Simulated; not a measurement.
Program: an electronic-structure code. Geometries: PBE0-D4/def2-TZVP. ΔE: electronic, gas phase. CCSD(T)/CBS adds triple-zeta CCSD(T) − MP2 to the extrapolated MP2 energy (def2 sets, frozen cores). This one scheme is used for every species. DFT in def2-TZVPP. B3LYP here is the variant with VWN-RPA as its local correlation; programs differ in this. One conformer a species, not always the lowest. Close contacts that the SMILES don't draw, and that count in the energies: Cl···Al 2.53 Å in `[AlH2][SiH2][SiH2]Cl`.

Reaction (formal hydrolysis of the Si–Al bond): `[AlH2][SiH2][SiH2]Cl` + H₂O → `O[SiH2][SiH2]Cl` + `[AlH3]`

`[AlH2][SiH2][SiH2]Cl`:

```xyz
10

Al   -0.090   -1.202   -1.390
Si   -0.748    1.003   -0.477
Si    0.493    0.461    1.425
Cl    1.062   -1.539    0.839
H    -1.159   -2.373   -1.342
H     1.160   -1.234   -2.367
H    -2.150    1.251   -0.041
H    -0.194    2.267   -1.038
H     1.801    1.123    1.658
H    -0.175    0.244    2.732
```

H₂O:

Cartesian coordinates in Å:
```
O 0.267 -0.281 -0.037
H 0.314 0.501 0.518
H -0.581 -0.220 -0.481
```

`O[SiH2][SiH2]Cl`:

```xyz
9

O     1.449   -0.676    1.217
Si    0.990    0.485    0.139
Si   -1.268    0.144   -0.407
Cl   -1.424   -1.915   -0.643
H     1.162   -1.572    1.029
H     1.219    1.795    0.798
H     1.786    0.430   -1.120
H    -2.218    0.531    0.667
H    -1.695    0.778   -1.680
```

`[AlH3]`:

```xyz
4

Al    0.000    0.000    0.000
H     0.542   -1.483   -0.152
H    -0.426    0.546    1.427
H    -0.116    0.937   -1.274
```

CCSD(T)/CBS gives -0.37 eV.

Task: Another level gave -0.55 eV. Which?
A. B3LYP/def2-TZVPP
B. RPA@PBE/def2-TZVPP
C. r2SCANh-D4/def2-TZVPP
D. B3LYP-D4/def2-TZVPP

Result: A. B3LYP -0.55, RPA@PBE/def2-TZVPP -0.42, B3LYP-D4 -0.47, r2SCANh-D4 -0.34 eV.

Largest T1 diagnostic among the species: 0.012.

From PBE to PBE0 (25 % exact exchange), in def2-TZVPP and without D4, ΔE moves by −0.05 eV. In def2-TZVPP, CCSD(T) changes the Hartree–Fock value by +0.50 eV (the triples alone add +0.07 eV) and MP2 changes it by +0.45 eV.

CCSD(T)/CBS has its own doubt, a few kJ/mol and more with outer-core shells, so smaller differences from it don't rank the levels.

Wall times of runs on species here (3 to 10 atoms): PBE0-D4/def2-TZVPP single point (4 runs), 0.2 to 5.5 s each; B3LYP-D4/def2-TZVPP single point (4 runs), 0.25 to 8 s each; r2SCANh-D4/def2-TZVPP single point (4 runs), 0.4 to 9.5 s each; PBE0-D4/def2-TZVP relaxation (4 runs), 0.8 to 33 s each; CCSD(T)/def2-TZVPP single point (4 runs), 0.3 s to 6.7 min each; PBE0-D4/def2-TZVP vibrational analysis (4 runs), 0.8 s to 3.6 min each. They ran on 2 threads of Arm Neoverse V2 (where recorded). Some hosts were shared, so the times are rough. The program was a development build.
